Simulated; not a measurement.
Reactions of C7H9N, SMILES `NCc1ccccc1`.

Program: an electronic-structure code. Geometries: PBE0-D4/def2-TZVP. ΔE: electronic, gas phase. CCSD(T)/CBS adds triple-zeta CCSD(T) − MP2 to the extrapolated MP2 energy (def2 sets, frozen cores). This one scheme is used for every species. Functionals use def2-TZVPP. B3LYP here is the variant with VWN-RPA as its local correlation; programs differ in this. One conformer a species, not always the lowest.

```csv
reaction,ωB97M-V (kcal/mol),B3LYP-D4 (kcal/mol),PBE-D4 (kcal/mol),MP2/CBS(def2) (kcal/mol)
`NCc1ccccc1` + `C#CNC` → `C#CN(C)CN` + benzene,1.1,1.1,1.5,1.5
`NCc1ccccc1` + H₂O → `OCc1ccccc1` + NH₃,1.9,2.0,2.3,4.3
`NCc1ccccc1` → `Cc1ccnc(C)c1`,-5.1,-5.5,-5.9,-3.3
`NCc1ccccc1` + CH₃OH → anisole + CH₃NH₂,4.5,3.7,3.5,7.3
`NCc1ccccc1` + CH₄ → `CCc1ccccc1` + NH₃,-6.4,-5.8,-5.7,-7.9
`NCc1ccccc1` + H–F → `Fc1ccccc1` + CH₃NH₂,8.7,8.4,8.6,16.0
```

Q: Give the CCSD(T)/CBS values in the same order. (An estimate is asked.)

A: the program gave: 1.3, 3.4, -4.0, 6.1, -7.2, 12.7 kcal/mol.

Largest T1 diagnostic: 0.012, for `Cc1ccnc(C)c1`.

Wall times of runs on species here: PBE0-D4/def2-TZVP vibrational analysis (10 runs), 0.8 s to 9 min each. They ran on 2 to 4 threads of AMD EPYC 7R13 or Intel Xeon (where recorded), plus one NVIDIA H100 GPU for 2 of the runs. Some shared hosts and GPUs; development build.
